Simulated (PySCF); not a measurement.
These compounds are isomers of formula C4H5N3O.

A. `InChI=1S/C4H5N3O/c1-7-3-5-4(2-8)6-7/h2-3H,1H3`
B. `Cn1cc(C=O)nn1`
C. `n1ncc(OC)nc1`
D. SMILES C1(C(C)=O)=CN=NN1
E. `COc1ccnnn1`
F. `O(C)c1nccnn1`

Spectrum 1. $^{13}$C{$^{1}$H} NMR (computed): δ 190.1 (CH), 163.0 (C), 147.9 (CH), 36.7 (CH3).

Spectrum 2. $^{13}$C{$^{1}$H} NMR (computed): δ 171.0 (C), 155.2 (CH), 150.7 (CH), 58.2 (CH3).

Spectrum 3. $^{13}$C{$^{1}$H} NMR (computed): δ 169.3 (C), 152.8 (CH), 110.8 (CH), 56.9 (CH3).

Spectrum 4. $^{13}$C{$^{1}$H} NMR (computed): δ 191.3 (CH), 154.6 (C), 133.0 (CH), 36.3 (CH3).

Spectrum 5. $^{13}$C{$^{1}$H} NMR (computed): δ 169.5 (C), 160.7 (CH), 147.8 (CH), 55.5 (CH3).

Spectrum 6. $^{13}$C{$^{1}$H} NMR (computed): δ 191.6 (C), 142.4 (C), 138.4 (CH), 29.9 (CH3).

Equivalent nuclei averaged, relativity neglected, single conformer, no solvent. Coordinates at the GFN2-xTB level; σ from GIAO-PBE0/pcSseg-1; spin–spin couplings from B3LYP/pcJ-1 (spin–dipole term left out of most H,H and C,H couplings); PySCF 2.14.0 with density-fitted response routines.

Referencing at the same level of theory: $^{13}$C vs TMS. Shifts are as computed. Against solution values, carbons near 30 ppm lie about +3 ppm off and those near 130 ppm about +5 ppm. Of 1211 compounds with measured shifts, 218 miss one by over three times the rms of a fit or turn the order of signals round; such compounds aren't used in these exercises.

Task: Match each spectrum to its structure.

Result: 1–A, 2–F, 3–E, 4–B, 5–C, 6–D.

- Spectrum 1 (A): 4 $^{13}$C signals; δC 190.1 is an aldehyde carbonyl carbon; δC 36.7 is a methyl carbon bonded to N.
- Spectrum 2 (F): 4 $^{13}$C signals; δC 171.0 is an aromatic carbon bearing oxygen; δC 155.2 is an aromatic CH next to a ring nitrogen.
- Spectrum 3 (E): 4 $^{13}$C signals; δC 169.3 is an aromatic carbon bearing oxygen; δC 152.8 is an aromatic CH next to a ring nitrogen.
- Spectrum 4 (B): 4 $^{13}$C signals; δC 191.3 is an aldehyde carbonyl carbon; δC 36.3 is a methyl carbon bonded to N.
- Spectrum 5 (C): 4 $^{13}$C signals; δC 169.5 is an aromatic carbon bearing oxygen; δC 147.8 is an aromatic CH next to a ring nitrogen.
- Spectrum 6 (D): 4 $^{13}$C signals; δC 191.6 is a ketone carbonyl carbon; δC 29.9 is a methyl carbon α to a carbonyl.

Wall-clock times with 13 atoms in the input: PBE0/pcSseg-1 NMR shielding (6 runs), 17 to 56 s each; B3LYP/pcJ-1 indirect spin-spin coupling (2 runs), 2.4 to 2.7 min each. They ran on one thread of Arm Neoverse V2 or Intel Xeon Platinum 8488C (where recorded). The times give a sense of scale, and aren't a controlled comparison. Some hosts were shared with other jobs.
